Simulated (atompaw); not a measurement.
**magnesium PAW (atompaw): all-electron and pseudo phase curves**

* Element: magnesium (Mg)
* Generator: atompaw 4.2.0.5
* Type: PAW
* Functional: PBEsol
* Relativity: scalar-relativistic
* Frozen core: [He]
* Valence charge: 10
* Reference configuration: 2s2 2p6 3s2 3p0
* Partial waves: 2s (bound): rc 0.70 bohr; 3s (bound): rc 1.10 bohr; 2p (bound): rc 1.00 bohr; 3p (bound, empty): rc 1.30 bohr; 3d channel at 0.4 Ry: rc 1.30 bohr
* Local potential: bessel scheme, radius 1.25 bohr
* Core correction: smooth core density matched at 0.80 bohr
* Augmentation charge: sinc compensation charge, radius 0.95 bohr; PAW radius 1.30 bohr; waves and projectors: custom polynom2 7 10 vanderbiltortho

The phase is arctan(r·u′/u) with u = r·R(r), unwrapped; energies in Ry, scanned from -8 to 5 Ry. A pole is an energy at which the radial function vanishes at the test radius. The pseudo phase is shifted by a multiple of π to meet the all-electron one at the reference energy, and phase errors are pseudo minus all-electron; the curves can meet again beyond the range given. Levels narrower than the energy grid can be missing from the lists of poles.

```tsv
channel	radius (bohr)	reference energy (Ry)	poles, all-electron	poles, pseudo	unbroken range about the reference energy with phases within 0.05 rad	phase error 1 Ry above the reference energy (rad)
s	1.31	-0.34	-4.97	-4.98	below 3.8	-0.000
p	1.31	-0.10	-2.55	-2.55	below 4.0	+0.001
d	1.31	0.40	none	none	below 3.3	+0.002
```

A Bessel basis up to 400 Ry misses an occupied level by 1.20 Ry, so cutoffs and ghosts were not judged.

Phases in the s channel:

```
E (Ry)  all-electron  pseudo
 -8.00         1.095   1.094
 -7.76         1.051   1.050
 -7.52         0.991   0.990
 -7.28         0.905   0.903
 -7.04         0.770   0.768
 -6.80         0.539   0.537
 -6.56         0.131   0.129
 -6.32        -0.451  -0.452
 -6.08        -0.931  -0.931
 -5.84        -1.210  -1.210
 -5.60        -1.370  -1.370
 -5.36        -1.471  -1.471
 -5.12        -1.539  -1.539
 -4.88        -1.589  -1.589
 -4.64        -1.627  -1.627
 -4.40        -1.658  -1.658
 -4.16        -1.684  -1.684
 -3.92        -1.706  -1.706
 -3.68        -1.725  -1.725
 -3.44        -1.742  -1.743
 -3.20        -1.758  -1.759
 -2.96        -1.773  -1.774
 -2.72        -1.788  -1.788
 -2.48        -1.801  -1.802
 -2.24        -1.815  -1.815
 -2.00        -1.828  -1.828
 -1.76        -1.841  -1.841
 -1.52        -1.854  -1.854
 -1.28        -1.868  -1.868
 -1.04        -1.882  -1.882
 -0.80        -1.896  -1.896
 -0.56        -1.911  -1.911
 -0.32        -1.927  -1.927
 -0.08        -1.943  -1.943
  0.16        -1.961  -1.961
  0.40        -1.979  -1.980
  0.64        -2.000  -2.000
  0.88        -2.021  -2.022
  1.12        -2.045  -2.046
  1.36        -2.071  -2.072
  1.60        -2.099  -2.101
  1.84        -2.131  -2.133
  2.08        -2.166  -2.170
  2.32        -2.205  -2.211
  2.56        -2.249  -2.258
  2.80        -2.299  -2.311
  3.04        -2.356  -2.373
  3.28        -2.421  -2.445
  3.52        -2.496  -2.528
  3.76        -2.581  -2.625
  4.00        -2.679  -2.738
  4.24        -2.788  -2.867
  4.48        -2.910  -3.011
  4.72        -3.042  -3.166
  4.96        -3.180  -3.328
```

Run time: the atompaw run behind this took 3.3 s of wall time on one thread (processor not recorded).
